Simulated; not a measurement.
Calculated with an electronic-structure code (gas phase, PBE0-D4/def2-TZVP geometries, no zero-point term in ΔE). CCSD(T)/CBS is the MP2 limit (def2-TZVPP, def2-QZVPP) plus CCSD(T) − MP2 in def2-TZVPP, frozen cores. This one scheme is used for every species, atoms too. For atomizations the MP2-based limit and the directly extrapolated one differ by several kJ/mol either way, and by 10 to 25 for some Ge, Se and Sn compounds, so smaller differences from it don't rank the levels. DFT in def2-TZVPP. B3LYP here is the variant with VWN-RPA as its local correlation; programs differ in this. HSE06 is defined as in plane-wave codes. Open shells (•) are unrestricted, without spin–orbit coupling. Spin–orbit coupling would lower the free atoms: a little for C, F, O, Si. Each species was taken in one conformer, which may not be the lowest.

Reaction (atomization): `FCCO[SiH3]` → 2 C• + F• + 7 H• + O• + Si•

| level | ΔE (kJ/mol) | difference from CCSD(T)/CBS |
| --- | --- | --- |
| LDA (SPW92) | 5007.0 | 618.1 |
| PBE-D4 | 4438.3 | 49.4 |
| revPBE-D4 | 4331.9 | -57.0 |
| BLYP-D4 | 4367.1 | -21.8 |
| B97M-V | 4381.4 | -7.5 |
| PBE0-D4 | 4365.1 | -23.8 |
| B3LYP-D4 | 4377.5 | -11.4 |
| r2SCANh-D4 | 4356.8 | -32.1 |
| r2SCAN0-D4 | 4318.0 | -70.9 |
| HSE06-D4 | 4368.1 | -20.8 |
| BHLYP-D4 | 4258.7 | -130.2 |
| CAM-B3LYP-D4 | 4410.7 | 21.8 |
| ωB97X-V | 4399.3 | 10.4 |
| B2PLYP | 4336.4 | -52.5 |
| PBE-QIDH | 4341.9 | -47.0 |
| PBE | 4418.2 | 29.3 |
| revPBE | 4264.6 | -124.3 |
| BLYP | 4322.4 | -66.5 |
| r2SCAN | 4378.9 | -10.0 |
| B3LYP | 4345.5 | -43.4 |
| r2SCANh | 4351.4 | -37.5 |
| r2SCAN0 | 4312.1 | -76.8 |
| HSE06 | 4352.5 | -36.4 |
| BHLYP | 4235.9 | -153.0 |
| LC-ωPBE | 4364.8 | -24.1 |
| HF/def2-SVP | 3233.6 | -1155.3 |
| MP2/def2-SVP | 4184.7 | -204.2 |
| CCSD/def2-SVP | 4108.8 | -280.1 |
| CCSD(T)/def2-SVP | 4144.2 | -244.7 |
| HF/def2-TZVPP | 3224.7 | -1164.2 |
| MP2/def2-TZVPP | 4339.0 | -49.9 |
| SCS-MP2/def2-TZVPP | 4329.0 | -59.9 |
| CCSD/def2-TZVPP | 4223.2 | -165.7 |
| CCSD(T)/def2-TZVPP | 4278.2 | -110.7 |
| HF/def2-QZVPP | 3232.1 | -1156.8 |
| MP2/def2-QZVPP | 4405.1 | 16.2 |
| SCS-MP2/def2-QZVPP | 4402.2 | 13.3 |
| HF/CBS(def2) | 3233.2 | -1155.7 |
| MP2/CBS(def2) | 4449.7 | 60.8 |
| CCSD/CBS(def2) | 4333.9 | -55.0 |
| CCSD(T)/CBS | 4388.9 | 0 |

Largest T1 diagnostic among the species: 0.012.

From BLYP to BHLYP (50 % exact exchange), in def2-TZVPP and without D4, ΔE moves by −86.5 kJ/mol: exact exchange takes away binding that semilocal exchange gives to molecules. In def2-TZVPP, CCSD(T) changes the Hartree–Fock value by +1053.5 kJ/mol (the triples alone add +55.0 kJ/mol) and MP2 changes it by +1114.3 kJ/mol; breaking electron pairs costs correlation energy, which Hartree–Fock lacks. At CCSD(T), def2-SVP lies −244.7 kJ/mol from the extrapolated value and def2-TZVPP −110.7 kJ/mol: correlation converges slowly with the basis, and small sets miss more of it in the bonded molecule than in its fragments.

Wall-clock times of runs on species here (12 atoms): BLYP-D4/def2-TZVPP single point, 2.4 s; LC-wPBE/def2-TZVPP single point, 3.1 s; CAM-B3LYP-D4/def2-TZVPP single point, 4.1 s; CCSD(T)/def2-SVP single point, 7.5 s; MP2/def2-QZVPP single point, 30 s; CCSD(T)/def2-TZVPP single point, 4.4 min. They ran on 4 threads of Arm Neoverse V1. The hosts were shared, and the program was a development build.
